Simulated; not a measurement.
Start from `C/C=C/Cl` and change one atom or group to get `C/C=C/Br`.

PBE0-D4/def2-TZVP geometries, multiplicity 1.

Scalar relativity is left out up to krypton.

| property | `C/C=C/Cl` |
| --- | --- |
| LUMO energy (PBE0/def2-TZVPP) / eV | 0.06 |
| HOMO–LUMO gap (PBE/def2-TZVPP) / eV | 5.01 |
| HOMO–LUMO gap (B3LYP/def2-TZVPP) / eV | 6.71 |
| HOMO energy (PBE/def2-TZVPP) / eV | -5.96 |
| LUMO energy (PBE/def2-TZVPP) / eV | -0.95 |
| size of the dipole moment (PBE/def2-TZVPP) / D | 1.81 |

Problem. What does the change do to each property? (An estimate is asked.)

Solution. The calculation gave: 
```
                                      property  `C/C=C/Br`  shift
            LUMO energy (PBE0/def2-TZVPP) / eV       -0.03  -0.09
           HOMO–LUMO gap (PBE/def2-TZVPP) / eV        4.89  -0.12
         HOMO–LUMO gap (B3LYP/def2-TZVPP) / eV        6.56  -0.15
             HOMO energy (PBE/def2-TZVPP) / eV       -5.92   0.04
             LUMO energy (PBE/def2-TZVPP) / eV       -1.03  -0.08
size of the dipole moment (PBE/def2-TZVPP) / D        1.93   0.12
```

With PBE0 the HOMO rises by 0.07 eV and the LUMO falls by 0.09 eV, so the gap narrows by about 0.16 eV. PBE moves the HOMO by 0.04 eV and ωB97M-V by 0.09 eV. Dipoles are sizes alone; their direction can turn.

B3LYP here is the variant with VWN-RPA as its local correlation; programs differ in this.

Spin–orbit coupling is left out; it splits and shifts lone-pair levels of the heavy atoms by tenths of an eV.

Positive LUMOs are unbound, so they and the gaps depend on the basis.

Wall times of runs on species here (9 atoms): PBE0-D4/def2-TZVPP single point (2 runs), 2.4 to 2.7 s each on 2 to 4 threads; B97M-V/def2-TZVPP single point, 4.6 s on 4 threads; PBE0-D4/def2-TZVP relaxation (2 runs), 7 to 16 s each on 2 to 4 threads, plus one NVIDIA H100 GPU for one of the runs; PBE0-D4/def2-TZVP vibrational analysis, 46 s on 4 threads. They ran on AMD EPYC 7R13 or Intel Xeon Platinum 8488C. The hosts and some GPUs were shared, so the times are rough. The program was a development build.
